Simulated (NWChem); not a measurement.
```json
[
 {"": "A", "SMILES": "[InH3]", "formula": "InH3", "geometry optimised at": "PBE0/def2-SVP"},
 {"": "B", "SMILES": "[InH2][I]", "formula": "InH2I", "geometry optimised at": "PBE0/def2-SVP"},
 {"": "C", "SMILES": "[OH][Sn]([F])([F])[Cl]", "formula": "SnHOClF2", "geometry optimised at": "PBE0/def2-SVP"},
 {"": "D", "SMILES": "[F][InH2]", "formula": "InH2F", "geometry optimised at": "PBE0/def2-SVP"}
]
```

Rank by vertical ionisation energy (ΔSCF), lowest first, as NWChem gives it at B3LYP/def2-SVP; def2 core potentials past Kr. Flexible species stand in one conformer each, which need not be the lowest.

B (9.38 eV), A (10.56 eV), D (10.96 eV), C (12.07 eV)
